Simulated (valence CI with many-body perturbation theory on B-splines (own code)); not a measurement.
**E1 transitions of Fm86+**

Calculated by configuration interaction combined with many-body perturbation theory (CI+MBPT): four valence electrons over a frozen Dirac-Fock core [Ne], a basis of 11 s, 11 p, 10 d, 8 f, 5 g, 2 h functions for each j, with the one-electron correlation potential Σ1, the two-electron term Σ2, the three-electron term Σ3, Breit, model QED; selected CI, second order for the rest, scaled by the run's own slope (own B-spline code, finite nucleus).

No measured spectrum was set against this ion. As an estimate, large intervals hold to a few tenths of a per cent, small ones and those within an open d or f shell to about a per cent. Among the levels kept, up to 610 cm⁻¹ of a level comes from second order outside the variational space, and about a tenth of that is noise between levels of different J, which matters for small intervals.

Lines 101 to 150 of 524 in falling wavelength, among levels below 48468 × 10³ cm⁻¹, chosen from the strongest by gf and those to the six lowest levels. Wavelengths and rates use the calculated energies. Electric multipoles are in the length gauge with retardation, E1 and E2 with the static RPA response of the core. Weak lines are less certain than strong ones. Lines between different terms over intervals too small for the method are left out, as are lines whose strength nearly cancels. Where a level lies close to another of its J and parity, the split of strength between their lines is uncertain. The highest levels of a list are the least certain.

Levels are named by their leading jj configuration (3d3/2^4 stands for four electrons in 3d with j = 3/2), which in mixed levels can hold well under half, so a name can repeat and another be missing. Letters in brackets count levels of one name in rising energy.

```csv
λ vac (Å),Upper,Lower,A (s⁻¹),log gf,Branch %
18.73,(3s 3p1/2 3p3/2 3d5/2) J=0,(3s 3p1/2 3p3/2^2) J=1 [b],1.57e+12,-1.08,29.3
18.72,(3s 3p1/2 3d5/2^2) J=2 [a],(3s 3p1/2 3p3/2 3d5/2) J=1 [a],4.26e+11,-0.95,13.0
18.71,(3s 3p1/2 3d3/2 3d5/2) J=3 [a],(3s 3p1/2 3p3/2 3d3/2) J=3 [a],2.29e+11,-1.07,12.8
18.71,(3s 3p1/2 3d5/2^2) J=5,(3s 3p1/2 3p3/2 3d5/2) J=4 [b],9.95e+11,-0.24,38.6
18.70,(3s 3p1/2 3d3/2 3d5/2) J=3 [b],(3s 3p1/2 3p3/2 3d3/2) J=2 [b],4.74e+11,-0.76,11.3
18.64,(3s 3p3/2^2 3d5/2) J=1 [b],(3s 3p3/2^3) J=1,1.79e+12,-0.55,2.6
18.63,(3s^2 3p1/2 3d5/2) J=2,(3s^2 3p1/2 3p3/2) J=2,1.98e+11,-1.29,11.8
18.62,(3s 3p1/2 3d3/2 3d5/2) J=3 [e],(3s 3p1/2 3p3/2 3d3/2) J=2 [d],8.10e+11,-0.53,1.3
18.61,(3p1/2^2 3p3/2 3d5/2) J=2,(3p1/2^2 3p3/2^2) J=2,6.60e+11,-0.77,5.9
18.57,(3s^2 3d5/2^2) J=2,(3s^2 3p3/2 3d5/2) J=3,4.26e+11,-0.96,12.5
18.56,(3p1/2^2 3p3/2 3d5/2) J=4,(3s 3p1/2 3p3/2 3d3/2) J=3 [a],3.90e+11,-0.74,5.6
18.56,(3s 3p1/2 3p3/2 3d5/2) J=3 [b],(3s 3p1/2 3p3/2^2) J=3,1.05e+12,-0.42,18.8
18.55,(3s 3p1/2^2 3d5/2) J=2,(3s 3p1/2^2 3p3/2) J=1,9.36e+11,-0.62,63.3
18.53,(3s 3p1/2 3p3/2 3d5/2) J=2 [a],(3s 3p1/2 3p3/2^2) J=2 [a],9.73e+11,-0.60,16.9
18.52,(3s^2 3p1/2 3d5/2) J=3,(3s^2 3p1/2 3p3/2) J=2,1.35e+12,-0.31,100.0
18.50,(3s 3p1/2 3d3/2 3d5/2) J=3 [d],(3s 3p1/2 3p3/2 3d3/2) J=2 [c],1.40e+12,-0.30,2.8
18.50,(3s 3p1/2 3d5/2^2) J=4 [b],(3s 3p1/2 3p3/2 3d5/2) J=4 [c],5.93e+11,-0.56,19.4
18.47,(3s 3p1/2 3d3/2 3d5/2) J=1 [c],(3s^2 3d3/2^2) J=0 [a],5.47e+11,-1.08,0.7
18.46,(3p1/2^2 3d3/2 3d5/2) J=2,(3p1/2^2 3p3/2 3d3/2) J=1,6.80e+11,-0.76,41.2
18.44,(3s 3p1/2 3d5/2^2) J=1 [b],(3s 3p1/2 3p3/2 3d5/2) J=2 [d],1.07e+12,-0.79,25.1
18.42,(3s^2 3d3/2 3d5/2) J=2,(3s^2 3p3/2 3d3/2) J=2,6.01e+11,-0.82,0.8
18.40,(3s 3p1/2 3d5/2^2) J=4 [b],(3s 3p1/2 3p3/2 3d5/2) J=3 [c],2.51e+11,-0.94,8.2
18.40,(3s 3p1/2 3d3/2 3d5/2) J=2 [b],(3s 3p1/2 3p3/2 3d3/2) J=2 [b],7.27e+11,-0.73,22.2
18.37,(3s 3p1/2 3p3/2 3d5/2) J=2 [d],(3s 3p1/2 3p3/2^2) J=1 [b],1.74e+12,-0.36,3.5
18.37,(3s 3p1/2 3p3/2 3d5/2) J=4 [b],(3s 3p1/2 3p3/2^2) J=3,8.88e+11,-0.39,24.1
18.36,(3s^2 3p3/2 3d5/2) J=1,(3s^2 3p3/2^2) J=0,1.58e+12,-0.62,75.5
18.34,(3p1/2^2 3p3/2 3d5/2) J=1,(3p1/2^2 3p3/2^2) J=0,9.41e+11,-0.85,18.2
18.34,(3s^2 3d3/2 3d5/2) J=2,(3s^2 3p3/2 3d3/2) J=1,1.09e+12,-0.56,1.4
18.32,(3s 3p1/2 3d5/2^2) J=3 [b],(3s 3p1/2 3p3/2 3d5/2) J=3 [c],3.83e+11,-0.87,8.4
18.32,(3s 3p1/2 3d5/2^2) J=2 [b],(3s 3p1/2 3p3/2 3d5/2) J=1 [b],3.27e+11,-1.08,8.1
18.31,(3s 3p3/2^2 3d5/2) J=2 [a],(3s 3p3/2^3) J=2,2.02e+12,-0.29,10.6
18.31,(3s 3p1/2 3d3/2 3d5/2) J=2 [a],(3s 3p1/2 3p3/2 3d3/2) J=1 [a],7.40e+11,-0.73,23.6
18.29,(3s^2 3p1/2 3d5/2) J=2,(3s^2 3p1/2 3p3/2) J=1,1.48e+12,-0.43,88.2
18.29,(3s 3p3/2^2 3d5/2) J=3 [b],(3s 3p3/2^3) J=2,4.16e+11,-0.84,0.9
18.29,(3s 3p1/2 3d5/2^2) J=3 [a],(3s 3p1/2 3p3/2 3d5/2) J=2 [b],3.33e+11,-0.93,10.9
18.27,(3s 3p1/2^2 3d5/2) J=3,(3s 3p1/2^2 3p3/2) J=2,1.27e+12,-0.35,90.8
18.25,(3s 3p1/2 3p3/2 3d5/2) J=2 [c],(3s 3p1/2 3p3/2^2) J=1 [a],1.49e+12,-0.43,19.7
18.22,(3s 3p1/2 3d3/2 3d5/2) J=3 [b],(3p1/2^2 3p3/2^2) J=2,2.68e+11,-1.03,6.4
18.22,(3s 3p1/2 3p3/2 3d5/2) J=2 [b],(3s 3p1/2 3p3/2^2) J=3,3.28e+11,-1.09,3.8
18.21,(3p1/2^2 3d3/2 3d5/2) J=1,(3p1/2^2 3p3/2 3d3/2) J=1,5.49e+11,-1.09,31.6
18.20,(3s 3p1/2 3d3/2 3d5/2) J=3 [c],(3p1/2^2 3p3/2^2) J=2,1.41e+12,-0.31,23.8
18.20,(3s 3p1/2 3p3/2 3d5/2) J=1 [c],(3s 3p1/2 3p3/2^2) J=1 [a],1.04e+12,-0.81,21.1
18.20,(3s 3p1/2 3d3/2 3d5/2) J=3 [a],(3s 3p1/2 3p3/2 3d3/2) J=2 [a],1.23e+12,-0.37,68.5
18.19,(3s 3p1/2 3d3/2 3d5/2) J=5,(3s 3p1/2 3p3/2 3d3/2) J=4,1.36e+12,-0.13,93.8
18.19,(3s 3p1/2 3d3/2 3d5/2) J=4 [a],(3s 3p1/2 3p3/2 3d3/2) J=3 [a],8.16e+11,-0.44,24.1
18.19,(3s 3p1/2 3d5/2^2) J=0,(3s 3p1/2 3p3/2 3d5/2) J=1 [b],1.73e+12,-1.07,48.1
18.18,(3s 3p1/2 3d3/2 3d5/2) J=2 [c],(3s 3p1/2 3p3/2 3d3/2) J=1 [b],8.48e+11,-0.68,2.0
18.18,(3s 3p1/2 3d5/2^2) J=2 [a],(3s 3p1/2 3p3/2 3d5/2) J=3 [a],4.17e+11,-0.99,12.8
18.17,(3s 3p1/2 3p3/2 3d5/2) J=3 [a],(3s 3p1/2 3p3/2^2) J=2 [a],1.96e+12,-0.17,83.2
18.17,(3s^2 3d3/2 3d5/2) J=1,(3s^2 3p3/2 3d3/2) J=1,7.49e+11,-0.95,1.0
```

Task: How does gf follow from A for the line at 18.61 Å?

Result: gf = 1.4992 × (2J+1)_upper × A / σ², with σ = 5373531 cm⁻¹ and 2J+1 = 5: gf = 0.171.

Run time: the calculation behind this took 1.8 min on one thread of Arm Neoverse V2. The host was shared with other jobs.
